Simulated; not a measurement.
Values are calculated unless marked as measured or tabulated.
Task: The nobelium ion No60+, configuration [Kr] 4d6. Code: a radial shooting solver on a logarithmic mesh with Libxc functionals. Model: non-relativistic Kohn-Sham, LB94 model potential, spin-polarised, spherical densities, point nucleus; open shells are filled with parallel spins first (spin-orbit coupling, left out, can overturn this in heavy ions); relativity is left out, which matters for an element this heavy. Some entries of the table are withheld. Estimate them.

orbital,occ.,eigenvalue (hartree),<1/r> (bohr^-1)
1s down,1,-4707.844,101.5
1s up,1,-4707.830,101.5
2s up,1,-936.5123,24.19
2s down,1,-936.3757,24.19
2p up,3,-913.3312,24.25
2p down,3,-913.2582,24.25
3s down,1,-331.6432,9.769
3s up,1,-331.6264,9.773
3p up,3,-320.4398,9.740
3p down,3,-320.4112,9.734
3d up,5,-299.7745,9.672
3d down,5,-299.6289,9.667
4s up,1,(1),4.938
4s down,1,(2),4.940
4p up,3,-155.3361,(3)
4p down,3,-154.9155,(4)
4d up,5,(5),4.814
4d down,1,(6),4.824

Result: 
(1) 4s up eigenvalue (hartree): -160.6087
(2) 4s down eigenvalue (hartree): -160.1797
(3) 4p up <1/r> (bohr^-1): 4.897
(4) 4p down <1/r> (bohr^-1): 4.901
(5) 4d up eigenvalue (hartree): -145.9056
(6) 4d down eigenvalue (hartree): -145.5382

Timing: the calculation behind this took 0.13 s (wall time) on one thread (processor not recorded).
